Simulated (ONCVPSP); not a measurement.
## Building the ONCV potential for europium (Eu) (PBEsol, scalar-relativistic).

Eu (Z = 63), optimised norm-conserving Vanderbilt (ONCV), made with ONCVPSP 4.0.1 (PBEsol, scalar-relativistic). Core [Kr] 4d10 4f7, reference 5s2 5p6 6s2. Waves: 5s+6s: rc 2.35 bohr, ncon 5, nbas 8, qcut 5.6 1/bohr, 3 projectors, debl 3.5 Ha; 5p: rc 2.45 bohr, ncon 4, nbas 8, qcut 5 1/bohr, 3 projectors, debl 3.2 Ha; d scattering state at 0.38 Ha: rc 2.45 bohr, ncon 4, nbas 7, qcut 4.4 1/bohr, 3 projectors, debl 1.4 Ha. Local part: polynomial inside 1.75 bohr (lpopt 5, dvloc0 -1 Ha). Core correction: none.

All-electron outer shells of the reference configuration (PBEsol, scalar-relativistic, ld1.x):

```json
{"shell": "5p", "level (eV)": "-23.79", "outermost node (bohr)": "0.72", "outermost maximum (bohr)": "1.41"}
{"shell": "6s", "level (eV)": "-3.64", "outermost node (bohr)": "1.67", "outermost maximum (bohr)": "3.60"}
{"shell": "4f", "level (eV)": "-2.76", "outermost node (bohr)": "–", "outermost maximum (bohr)": "0.60"}
```

(1) Does the generator finish with these settings?

## Answers

(1) No. ONCVPSP 4.0.1 stopped with "sratom123: lschfb convergence ERROR n,l,iter= 4 3 4": the all-electron bound-state solver failed for one shell.

Timing: the ONCVPSP run behind this lasted 0.07 s of wall time on one thread (processor not recorded).
